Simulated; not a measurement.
Reaction (redistribution): `C#[C][Ge]([CH3])([F])[F]` + `[CH3][GeH]([SH])[Cl]` → `C#[C][Ge]([F])([F])[Cl]` + `[CH3][GeH]([CH3])[SH]`

Calculated with an electronic-structure code (gas phase, PBE0-D4/def2-TZVP geometries, no zero-point term in ΔE). CBS: MP2 limit from def2 TZ/QZ plus the TZ coupled-cluster correction, frozen cores. Functionals use def2-TZVPP. For Ge outer-core shells are correlated without core-valence functions, which leaves a few kJ/mol of doubt a bond. Scalar relativity is left out up to krypton. Each species was taken in one conformer, which may not be the lowest.

Is it downhill or uphill in electronic energy at CCSD(T)/CBS, and by how much? (An estimate is asked.)

Computed: Uphill: ΔE = +8.1 kcal/mol.

What do these levels give: revPBE-D4, B97M-V, BHLYP-D4, r2SCANh, HF/def2-TZVPP, CCSD/def2-TZVPP? (An estimate is asked.)

The calculation gave: revPBE-D4 7.6, B97M-V 7.6, BHLYP-D4 8.4, r2SCANh 7.9, HF/def2-TZVPP 8.3, CCSD/def2-TZVPP 7.2 kcal/mol.

What do rigid-rotor, harmonic-oscillator terms from PBE0-D4/def2-TZVP frequencies (298.15 K, 1 bar) make of the CCSD(T)/CBS value? (Estimate.)

The calculation gave: ΔZPE = -0.2 kcal/mol, ΔH = +7.9 kcal/mol, ΔS = -1 J/(mol·K), ΔG = +8.0 kcal/mol.

Largest T1 diagnostic among the species: 0.012.

In def2-TZVPP, CCSD(T) changes the Hartree–Fock value by −1.3 kcal/mol (the triples alone add −0.2 kcal/mol) and MP2 changes it by −1.3 kcal/mol. At CCSD(T), def2-SVP lies −1.4 kcal/mol from the extrapolated value and def2-TZVPP −1.1 kcal/mol.

Wall-clock times of runs on species here (7 to 12 atoms): revPBE-D4/def2-TZVPP single point (4 runs), 1.4 to 3 s each on 2 to 4 threads; CCSD(T)/def2-TZVPP single point (4 runs), 2.6 s to 5 min each on 2 to 4 threads, plus one NVIDIA H100 GPU for one of the runs. They ran on various AMD EPYC, Arm Neoverse and Intel Xeon processors. The hosts and some GPUs were shared, and the program was a development build.
